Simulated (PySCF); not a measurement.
Structure problem from calculated spectra and properties.

Formula: C6H6O2.

* 1H NMR: chemical shifts (computed TMS as zero) by class: 6.12 (1 H), 1.45 (1 H), 0.98 (2 H), 0.95 (2 H) ppm [GIAO PBE0/pcSseg-1]
* Polarisability: 80.3 au [PBE0/def2-SVPD]
* UV, strongest line: among the 6 lowest singlet transitions: S2 at 5.61 eV (221 nm, f = 0.252) [TDDFT PBE0/def2-SVPD]
* Rotational structure: rotational constants A, B, C: 6.685, 0.842, 0.794 GHz [GFN2-xTB]
* 13C NMR: chemical shifts (computed TMS as zero) by class: 158.1 (1 C), 104.1 (1 C), 74.1 (1 C), 13.1 (2 C), 2.3 (1 C) ppm [GIAO PBE0/pcSseg-1]
* Dipole: 2.94 D [PBE0/def2-SVPD]
* NMR, other nuclei: isotropic shieldings of nuclei other than C and H, by class: -107 (1 O), 120 (1 O) ppm [GIAO PBE0/pcSseg-1]
* UV, first state: lowest singlet excitation: 4.86 eV (255 nm, f = 0.000) [TDDFT PBE0/def2-SVPD]
* Triplet: lowest triplet excitation (Tamm–Dancoff): 4.24 eV [TDA PBE0/def2-SVPD]

The electronic properties come from PySCF, for the isolated species, density fitting. Levels stand in brackets. One conformer (not necessarily the lowest) at the GFN2-xTB geometry, without solvent, vibrations or thermal averaging. Each NMR value is the plain mean over a class of atoms that symmetry, rotation or inversion makes alike.

Task: Give a SMILES that accounts for the data.

Result: Numbering: `[O:1]=[C:2]([OH:3])[C:4]#[C:5][CH:6]1[CH2:7][CH2:8]1`. Its formula, C6H6O2, gives 4 degrees of unsaturation: 1 ring and 3 π bonds in the structure found. 6 carbons fall into 5 classes; from least to most shielded: carboxylic acid carbon [C2] (158.1 ppm), alkyne carbon [C5] (104.1 ppm), alkyne carbon [C4] (74.1 ppm), three-membered-ring carbon [C7/C8] (13.1 ppm, 2 C), propargylic carbon [C6] (2.3 ppm). Hydrogen classes from least to most shielded: 1 H on an acid hydroxyl oxygen, O3 (6.12 ppm), 1 H on a propargylic carbon, C6 (1.45 ppm), 2 H on 2 three-membered-ring carbons, C7/C8 (0.98 ppm), 2 H on 2 three-membered-ring carbons, C7/C8 (0.95 ppm). The other shieldings belong to: -107 ppm, acid carbonyl oxygen [O1]; 120 ppm, acid hydroxyl oxygen [O3]. S1 is mainly HOMO−1→LUMO (weight 0.95); the largest Löwdin shares of the orbital it empties are 0.30 on the acid carbonyl oxygen, 0.24 on an alkyne carbon, 0.23 on an alkyne carbon and 0.04 on the acid hydroxyl oxygen, of the orbital it fills 0.24 on the carboxylic acid carbon, 0.20 on the acid carbonyl oxygen, 0.20 on an alkyne carbon and 0.14 on an alkyne carbon. The optimised geometry has point group Cs and is an asymmetric top. Structure: `O=C(O)C#CC1CC1`. Computed isomers that give other values at the same levels: `CC(=O)c1ccoc1` (rotational constant A: 4.959 GHz; this holds for the one conformer computed); `CC(=O)c1ccco1` (rotational constant A: 4.880 GHz; this holds for the one conformer computed); `CCC#CC(=O)C=O` (13C chemical shifts (computed TMS as zero) by class: 195.7 (1 C), 180.0 (1 C), 119.5 (1 C), 83.9 (1 C), 16.5 (1 C), 15.9 (1 C) ppm). The assignments are read from this structure; whether some other isomer fits the data as well wasn't checked.

Conformer computed: `[O:1]=[C:2]([OH:3])[C:4]#[C:5][CH:6]1[CH2:7][CH2:8]1`: H–O3–C2–O1 0°.

Run times: 5 timed runs behind this (inputs of 14 atoms) took 16 to 78 s of wall time each (median 32 s), on one thread of Arm Neoverse V2 or Intel Xeon at 2.5 GHz (where recorded). For example: TDDFT PBE0/def2-SVPD, 28 s; PBE0/pcSseg-1 NMR shielding (2 runs), 16 to 78 s each. This isn't a like-for-like benchmark. Some hosts were shared with other jobs.
